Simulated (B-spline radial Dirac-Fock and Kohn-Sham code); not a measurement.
How the binding energies of Cf⁸⁰⁺ add up

System: Cf⁸⁰⁺, configuration 1s2 2s2 2p6 3s2 3p6; nuclear rms radius 5.8435 fm (A = 251).

Method: Dirac-Fock energy differences between relaxed states, corrected for Breit and QED terms. Computed with a radial B-spline solver. Correlation and solid-state effects are left out. Energies are counted from the vacuum level.

All terms are in eV, carry their sign (relaxation lowers the binding energy) and add up to the binding energy; ⟨r⟩ is the mean radius of the orbital in the initial state.

```tsv
subshell	−ε (Koopmans)	relaxation	Gaunt	retardation	self-energy	vacuum polarisation	binding energy	⟨r⟩ (bohr)
1s	143316.3	-44.03	-667.54	65.38	-444.57	122.23	142347.7	0.012
2s	33338.8	-9.80	-83.20	6.39	-77.56	20.75	33195.4	0.051
2p1/2	32497.6	-13.65	-133.38	9.68	-9.91	3.15	32353.5	0.041
2p3/2	27142.6	-9.33	-78.69	18.74	-7.78	-0.52	27065.0	0.051
3s	13086.9	-1.23	-20.85	2.18	-20.53	5.50	13052.0	0.127
3p1/2	12744.9	-1.64	-33.24	2.85	-3.47	0.99	12710.4	0.118
3p3/2	11314.1	-1.11	-20.41	5.71	-2.70	-0.14	11295.4	0.134
```

For the deepest level, K (1s), the Breit terms make up -0.423 % of the binding energy, QED -0.226 % and orbital relaxation -0.031 %.

Spin-orbit splittings: 2p 5288.5 eV, 3p 1415.0 eV.

Going to the tabulated ground configuration of the next ion removes an electron from M3 (3p3/2), computed at 11295.4 eV. NIST lists 11300 ± 150 eV as the ionisation energy of this species (theoretical), +4.59 eV from the computed value, within the stated uncertainty.
